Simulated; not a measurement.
Species: C16H8O4 with the pieces (SMILES) O=C1C(=C2Oc3ccccc3C2=O)Oc2ccccc21 (charge 0, multiplicity 1).

Computed with PBE0-D3(BJ)/def2-SVP. No frequencies were computed at this level.

Input:
```yaml
crystal:
  periodic: [false, false, false]
  atoms:
    - { symbol: O, position_ang: [1.307932, -2.52214, 0.497318] }
    - { symbol: C, position_ang: [1.589975, -1.382245, 0.224971] }
    - { symbol: C, position_ang: [0.670113, -0.217555, 0.01224] }
    - { symbol: C, position_ang: [-0.682055, -0.161265, 0.072964] }
    - { symbol: O, position_ang: [-1.326164, 1.02001, -0.158392] }
    - { symbol: C, position_ang: [-2.666537, 0.797964, -0.035334] }
    - { symbol: C, position_ang: [-3.664876, 1.739327, -0.193216] }
    - { symbol: C, position_ang: [-4.972319, 1.306351, -0.024337] }
    - { symbol: C, position_ang: [-5.270851, -0.014979, 0.28987] }
    - { symbol: C, position_ang: [-4.264511, -0.952264, 0.446324] }
    - { symbol: C, position_ang: [-2.95318, -0.533208, 0.280421] }
    - { symbol: C, position_ang: [-1.672608, -1.246406, 0.371579] }
    - { symbol: O, position_ang: [-1.462853, -2.406787, 0.621772] }
    - { symbol: O, position_ang: [1.386685, 0.907084, -0.280206] }
    - { symbol: C, position_ang: [2.709641, 0.574168, -0.276769] }
    - { symbol: C, position_ang: [3.764475, 1.430067, -0.526831] }
    - { symbol: C, position_ang: [5.041349, 0.88951, -0.474009] }
    - { symbol: C, position_ang: [5.256171, -0.453186, -0.182841] }
    - { symbol: C, position_ang: [4.193609, -1.304329, 0.066593] }
    - { symbol: C, position_ang: [2.911984, -0.77735, 0.017066] }
    - { symbol: H, position_ang: [-3.431205, 2.762789, -0.436729] }
    - { symbol: H, position_ang: [-5.77723, 2.016402, -0.140556] }
    - { symbol: H, position_ang: [-6.301536, -0.31009, 0.412596] }
    - { symbol: H, position_ang: [-4.475523, -1.981478, 0.689924] }
    - { symbol: H, position_ang: [3.59566, 2.470292, -0.752246] }
    - { symbol: H, position_ang: [5.88874, 1.530779, -0.664438] }
    - { symbol: H, position_ang: [6.265656, -0.833239, -0.151805] }
    - { symbol: H, position_ang: [4.339458, -2.348422, 0.294075] }
basis:
  gaussian: { orbitals: def2-svp }
hamiltonian:
  xc: pbe0
  dispersion: d3bj
relax:
  max_steps: 150
```

Output:

```
Functional definition: PBE0
3697 factors; integrals over basis functions are off by at most 4.1e-4 eV
mean field evaluation 1: about -24848.6079 eV, gradient 7.9e1 eV
mean field evaluation 2: about -24831.7497 eV, gradient 1.2e2 eV
mean field evaluation 4: about -24862.8629 eV, gradient 7.4e0 eV
mean field evaluation 8: about -24863.1372 eV, gradient 4.4e-1 eV
mean field evaluation 16: about -24863.1378 eV, gradient 1.5e-4 eV
mean field -24863.13775775 eV, -913.7034597573 hartree, gradient 1.9e-5 eV, S^2 0.000000; 0 other end points of the search recorded, 0 dependent functions left out
reference -24863.13779951 eV, -913.7034612918 hartree; 68, 68 occupied and 252, 252 virtual orbitals, 3697 factors
relax step   1: F+E_penalty+E_count = -24864.01838128 eV  Δ(F+E_penalty+E_count) = +0.000e0 eV  max|allowed force component| = 5.111e-1 eV/Å  Δτ_max = 0.0000 Å  (33 SCF iters, accepted)
these checks for a lower state are left out or cut short: starts, cluster_reference, orbital_swaps, neighbouring_geometries, increment
3697 factors; integrals over basis functions are off by at most 4.1e-4 eV
mean field -24863.19538265 eV, -913.7055774334 hartree, gradient 2.7e-5 eV, S^2 0.000000; 0 other end points of the search recorded, 0 dependent functions left out
reference -24863.19542462 eV, -913.7055789757 hartree; 68, 68 occupied and 252, 252 virtual orbitals, 3697 factors
relax step   2: F+E_penalty+E_count = -24864.07419335 eV  Δ(F+E_penalty+E_count) = -5.581e-2 eV  max|allowed force component| = 2.278e-1 eV/Å  Δτ_max = 0.0396 Å  (35 SCF iters, accepted)
these checks for a lower state are left out or cut short: starts, cluster_reference, orbital_swaps, neighbouring_geometries, increment
3697 factors; integrals over basis functions are off by at most 4.1e-4 eV
mean field evaluation 32: about -24863.2034 eV, gradient 2.7e-5 eV
mean field -24863.20337912 eV, -913.7058712982 hartree, gradient 2.6e-5 eV, S^2 0.000000; 0 other end points of the search recorded, 0 dependent functions left out
reference -24863.20342105 eV, -913.7058728392 hartree; 68, 68 occupied and 252, 252 virtual orbitals, 3697 factors
relax step   3: F+E_penalty+E_count = -24864.08132707 eV  Δ(F+E_penalty+E_count) = -7.134e-3 eV  max|allowed force component| = 4.603e-2 eV/Å  Δτ_max = 0.0321 Å  (35 SCF iters, accepted)
these checks for a lower state are left out or cut short: starts, cluster_reference, orbital_swaps, neighbouring_geometries, increment
3697 factors; integrals over basis functions are off by at most 4.1e-4 eV
mean field -24863.20420833 eV, -913.7059017711 hartree, gradient 2.6e-5 eV, S^2 0.000000; 0 other end points of the search recorded, 0 dependent functions left out
reference -24863.20425019 eV, -913.7059033093 hartree; 68, 68 occupied and 252, 252 virtual orbitals, 3697 factors
relax step   4: F+E_penalty+E_count = -24864.08197284 eV  Δ(F+E_penalty+E_count) = -6.458e-4 eV  max|allowed force component| = 1.383e-2 eV/Å  Δτ_max = 0.0131 Å  (36 SCF iters, accepted)
these checks for a lower state are left out or cut short: starts, cluster_reference, orbital_swaps, neighbouring_geometries, increment
3697 factors; integrals over basis functions are off by at most 4.2e-4 eV
mean field -24863.20453749 eV, -913.7059138674 hartree, gradient 2.6e-5 eV, S^2 0.000000; 0 other end points of the search recorded, 0 dependent functions left out
reference -24863.20457927 eV, -913.7059154028 hartree; 68, 68 occupied and 252, 252 virtual orbitals, 3697 factors
relax step   5: F+E_penalty+E_count = -24864.08219787 eV  Δ(F+E_penalty+E_count) = -2.250e-4 eV  max|allowed force component| = 1.548e-2 eV/Å  Δτ_max = 0.0126 Å  (36 SCF iters, accepted)
these checks for a lower state are left out or cut short: starts, cluster_reference, orbital_swaps, neighbouring_geometries, increment
3697 factors; integrals over basis functions are off by at most 4.1e-4 eV
mean field -24863.20454830 eV, -913.7059142647 hartree, gradient 1.9e-5 eV, S^2 0.000000; 0 other end points of the search recorded, 0 dependent functions left out
reference -24863.20459006 eV, -913.7059157994 hartree; 68, 68 occupied and 252, 252 virtual orbitals, 3697 factors
relax step   6: F+E_penalty+E_count = -24864.08218570 eV  Δ(F+E_penalty+E_count) = +1.217e-5 eV  max|allowed force component| = 2.331e-2 eV/Å  Δτ_max = 0.0033 Å  (28 SCF iters, rejected (line search))
these checks for a lower state are left out or cut short: starts, cluster_reference, orbital_swaps, neighbouring_geometries, increment
3697 factors; integrals over basis functions are off by at most 4.1e-4 eV
mean field -24863.20456420 eV, -913.7059148490 hartree, gradient 1.0e-5 eV, S^2 0.000000; 0 other end points of the search recorded, 0 dependent functions left out
reference -24863.20460597 eV, -913.7059163841 hartree; 68, 68 occupied and 252, 252 virtual orbitals, 3697 factors
relax step   7: F+E_penalty+E_count = -24864.08222273 eV  Δ(F+E_penalty+E_count) = -2.486e-5 eV  max|allowed force component| = 4.186e-3 eV/Å  Δτ_max = 0.0017 Å  (28 SCF iters, accepted)
3697 factors; integrals over basis functions are off by at most 4.1e-4 eV
mean field evaluation 64: about -24860.4334 eV, gradient 3.4e1 eV
mean field -24863.20456420 eV, -913.7059148490 hartree, gradient 1.0e-5 eV, S^2 0.000000; 1 other end points of the search recorded, 0 dependent functions left out
reference -24863.20460597 eV, -913.7059163841 hartree; 68, 68 occupied and 252, 252 virtual orbitals, 3697 factors
Total energy: -24864.08226451 eV, -913.7381697403 hartree
Atom 0 at     1.366744    -2.581837     0.507467 Å, force     0.000525    -0.000117     0.001550 eV/Å
Atom 1 at     1.620095    -1.435575     0.235390 Å, force    -0.001401    -0.002588    -0.003373 eV/Å
Atom 2 at     0.666932    -0.284144     0.027086 Å, force    -0.001306     0.002289    -0.000108 eV/Å
Atom 3 at    -0.683034    -0.227702     0.088794 Å, force     0.001441     0.002034    -0.000842 eV/Å
Atom 4 at    -1.306781     0.961088    -0.144315 Å, force     0.000853    -0.002171    -0.003469 eV/Å
Atom 5 at    -2.652857     0.766741    -0.028168 Å, force    -0.000802    -0.000790     0.002702 eV/Å
Atom 6 at    -3.615491     1.750129    -0.197430 Å, force     0.000262     0.001271     0.000365 eV/Å
Atom 7 at    -4.943470     1.351125    -0.035957 Å, force     0.000591     0.000441    -0.000131 eV/Å
Atom 8 at    -5.289946     0.028673     0.280356 Å, force    -0.000068    -0.001098     0.000846 eV/Å
Atom 9 at    -4.302935    -0.939134     0.444990 Å, force    -0.000926    -0.000329    -0.001115 eV/Å
Atom 10 at    -2.974411    -0.550745     0.285771 Å, force     0.000173     0.001394    -0.002075 eV/Å
Atom 11 at    -1.705985    -1.297054     0.385039 Å, force     0.001272    -0.001032     0.003843 eV/Å
Atom 12 at    -1.525254    -2.461370     0.637693 Å, force    -0.000543    -0.000702    -0.001177 eV/Å
Atom 13 at     1.363658     0.849235    -0.267269 Å, force    -0.000923    -0.000376     0.004186 eV/Å
Atom 14 at     2.694039     0.543846    -0.269679 Å, force     0.000696    -0.001990    -0.002376 eV/Å
Atom 15 at     3.715890     1.444576    -0.528273 Å, force    -0.000187     0.001011    -0.000843 eV/Å
Atom 16 at     5.015374     0.936504    -0.483443 Å, force    -0.000586     0.000401    -0.000483 eV/Å
Atom 17 at     5.277945    -0.411010    -0.193200 Å, force     0.000007    -0.001302    -0.000029 eV/Å
Atom 18 at     4.232753    -1.294273     0.062472 Å, force     0.000929     0.000168     0.001339 eV/Å
Atom 19 at     2.932062    -0.796689     0.020206 Å, force    -0.000046     0.002216     0.001515 eV/Å
Atom 20 at    -3.340981     2.776703    -0.443014 Å, force    -0.000332     0.000007    -0.000493 eV/Å
Atom 21 at    -5.735640     2.093461    -0.160219 Å, force    -0.000179     0.000323    -0.000110 eV/Å
Atom 22 at    -6.342371    -0.237258     0.397011 Å, force    -0.000251     0.000256    -0.000120 eV/Å
Atom 23 at    -4.542479    -1.975935     0.691141 Å, force     0.000347     0.000026     0.000407 eV/Å
Atom 24 at     3.506521     2.490941    -0.753676 Å, force     0.000344     0.000221     0.000546 eV/Å
Atom 25 at     5.852074     1.611015    -0.680941 Å, force     0.000207     0.000356     0.000086 eV/Å
Atom 26 at     6.310945    -0.763510    -0.169134 Å, force     0.000261     0.000245    -0.000102 eV/Å
Atom 27 at     4.406603    -2.347999     0.291304 Å, force    -0.000359    -0.000166    -0.000540 eV/Å
Dipole moment:     0.027739     0.882485    -0.200341 e Å
```

Cost: roughly 9 core-minutes.
